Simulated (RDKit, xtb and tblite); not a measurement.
Relaxed torsion scan: SMILES c1ccc(Cc2nccs2)cc1. Scanned: dihedral C3–C4–C5–C6 and dihedral C4–C5–C6–S10; all other coordinates were relaxed at GFN2-xTB. Points at φ and −φ are mirror images. Heavy atoms are numbered in the order of the SMILES c1ccc(Cc2nccs2)cc1, hydrogens after them in the order of the atoms that carry them; the mirror image has the same energies with the sign of each dihedral reversed.

Methods: GFN2-xTB (xtb and tblite); MMFF94 // GFN2-xTB (RDKit); UFF // GFN2-xTB (RDKit).

Energies in kcal/mol at chosen points (x: dihedral C3–C4–C5–C6 (°); y: dihedral C4–C5–C6–S10 (°)), relative to x = -90, y = -90:

```csv
method,"(150, 60)","(180, -30)","(-30, 180)","(-30, -60)","(60, 180)","(-30, -90)","(-60, 150)"
GFN2-xTB,2.6,4.5,2.8,0.7,1.6,0.8,1.4
MMFF94,7.3,11.3,4.1,1.7,3.0,0.5,2.5
UFF,8.4,13.6,10.3,3.3,3.6,3.2,2.1
```
